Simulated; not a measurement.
Pu59+, configuration [Ar] 3d10 4s2 4p5 (the NIST ground configuration). All-electron calculation, Dirac Kohn-Sham, PBE, spin-unpolarised, spherical densities, finite nucleus; open shells fill j = l - 1/2 first; Fermi nuclear charge, rms radius 5.8948 fm. Program: a radial shooting solver on a logarithmic mesh with Libxc functionals.

Unscreened Slater integrals over Kohn-Sham orbitals (hartree). Large and small components are both included.

\begin{tabular}{lr}
integral & value \\ \hline
F0(4p3/2,4p3/2) & 2.9818 \\
F2(4p3/2,4p3/2) & 1.5327 \\
F0(4p3/2,4p1/2) & 3.1071 \\
G2(4p3/2,4p1/2) & 1.5006 \\
F0(4p3/2,4s1/2) & 3.0789 \\
G1(4p3/2,4s1/2) & 2.0095 \\
F0(4p3/2,3d5/2) & 3.7759 \\
F2(4p3/2,3d5/2) & 1.1106 \\
G1(4p3/2,3d5/2) & 0.35282 \\
G3(4p3/2,3d5/2) & 0.36090 \\
F0(4p1/2,4p1/2) & 3.2605 \\
F0(4p1/2,4s1/2) & 3.2243 \\
G1(4p1/2,4s1/2) & 2.1189 \\
F0(4p1/2,3d5/2) & 4.0555 \\
G3(4p1/2,3d5/2) & 0.41520 \\
F0(4s1/2,4s1/2) & 3.1929 \\
F0(4s1/2,3d5/2) & 3.9730 \\
G2(4s1/2,3d5/2) & 0.39440 \\
F0(3d5/2,3d5/2) & 6.7836 \\
F2(3d5/2,3d5/2) & 3.4916 \\
F4(3d5/2,3d5/2) & 2.2549 \\
\end{tabular}

Time and hardware: the calculation behind this took 0.09 s (wall time) on one thread (processor not recorded).
